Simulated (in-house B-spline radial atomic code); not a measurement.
Ionisation energies along the 41-electron series, configuration [Kr] 4d5, as differences of self-consistent energies. NIST's values go from ground level to ground level; the uncertainty of those that are theory runs from under 0.1 % in few-electron ions to several per cent in heavy many-electron ones. Computed with a radial B-spline atomic code at the basis-set limit: non-relativistic Hartree-Fock, average of the configuration, point nuclei.

For ions that NIST doesn't list, the configuration is carried over from the isoelectronic series.

This level leaves out relativity, spin-orbit splitting included, which matters for heavy ions.

```json
{"ion": "Rg70+", "configuration after": "[Kr] 4d4", "ionisation energy (eV)": "5196.9", "IE/(q+1)² (eV)": "1.0309", "-ε less Coulomb ΔSCF (eV)": "1.2769"}
{"ion": "Cn71+", "configuration after": "[Kr] 4d4", "ionisation energy (eV)": "5332.2", "IE/(q+1)² (eV)": "1.0286", "-ε less Coulomb ΔSCF (eV)": "1.2784"}
{"ion": "Fl73+", "configuration after": "[Kr] 4d4", "ionisation energy (eV)": "?", "IE/(q+1)² (eV)": "?", "-ε less Coulomb ΔSCF (eV)": "?"}
{"ion": "Mc74+", "configuration after": "[Kr] 4d4", "ionisation energy (eV)": "?", "IE/(q+1)² (eV)": "?", "-ε less Coulomb ΔSCF (eV)": "?"}
{"ion": "Lv75+", "configuration after": "[Kr] 4d4", "ionisation energy (eV)": "5890.3", "IE/(q+1)² (eV)": "1.0198", "-ε less Coulomb ΔSCF (eV)": "1.2843"}
{"ion": "Ts76+", "configuration after": "[Kr] 4d4", "ionisation energy (eV)": "6034.1", "IE/(q+1)² (eV)": "1.0177", "-ε less Coulomb ΔSCF (eV)": "1.2857"}
{"ion": "Og77+", "configuration after": "[Kr] 4d4", "ionisation energy (eV)": "6179.6", "IE/(q+1)² (eV)": "1.0157", "-ε less Coulomb ΔSCF (eV)": "1.2871"}
```

**Question.** Fill in the row of Fl73+.

**Answer.** ionisation energy (eV): 5607.9; IE/(q+1)² (eV): 1.0241; -ε less Coulomb ΔSCF (eV): 1.2814.

**Question.** Fill in the row of Mc74+.

**Answer.** ionisation energy (eV): 5748.2; IE/(q+1)² (eV): 1.0219; -ε less Coulomb ΔSCF (eV): 1.2829.

Time and hardware: 14 timed runs behind this needed 0.04 to 0.15 s of wall time each (median 0.07 s), on one thread (processor not recorded).
